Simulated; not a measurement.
Computed order of ionisation of tennessine. At each step one electron was removed from each of the four highest sub-shells of the ion before, moves of one valence electron (up to charge 6) and the configuration listed by NIST were tried, and the lowest configuration was kept. Level of theory: Dirac Kohn-Sham, BLYP, spin-unpolarised, spherical densities, finite nucleus; Fermi nuclear charge, rms radius of each element as measured or else 0.836 A^(1/3) + 0.57 fm (a radial shooting solver on a logarithmic mesh with Libxc functionals). Sub-shells are occupied by j as written (lower j first in brackets).

species	lowest configuration found	margin to the next tried (eV)	IE (eV)
Ts28+	[Hg] 5f(5/2: 6, 7/2: 3)	11.376	800.21
Ts29+	[Hg] 5f(5/2: 6, 7/2: 2)	11.631	839.13
Ts30+	[Hg] 5f(5/2: 6, 7/2: 1)	11.887	878.58
Ts31+	[Hg] 5f(5/2: 6, 7/2: 0)	12.147	929.75
Ts32+	[Xe] 4f14 5d10 5f(5/2: 6, 7/2: 0) 6s1	1.196	961.29
Ts33+	[Xe] 4f14 5d10 5f(5/2: 6, 7/2: 0)	4.804	1001.5
Ts34+	[Xe] 4f14 5d10 5f(5/2: 5, 7/2: 0)	221.29	1043.3
Ts35+	[Xe] 4f14 5d10 5f(5/2: 4, 7/2: 0)	221.92	1085.5
Ts36+	[Xe] 4f14 5d10 5f(5/2: 3, 7/2: 0)	222.51	1128.3
Ts37+	[Xe] 4f14 5d10 5f(5/2: 2, 7/2: 0)	223.05	1171.6
Ts38+	[Xe] 4f14 5d10 5f(5/2: 1, 7/2: 0)	223.55	1215.3
Ts39+	[Xe] 4f14 5d10	224.00	1484.0

Spin polarisation and multiplet splitting are left out, so open shells lie too high by an amount that depends on their filling.

Time and hardware: 13 timed runs behind this took 0.18 to 0.23 s of wall time each (median 0.21 s), on one thread (processor not recorded).
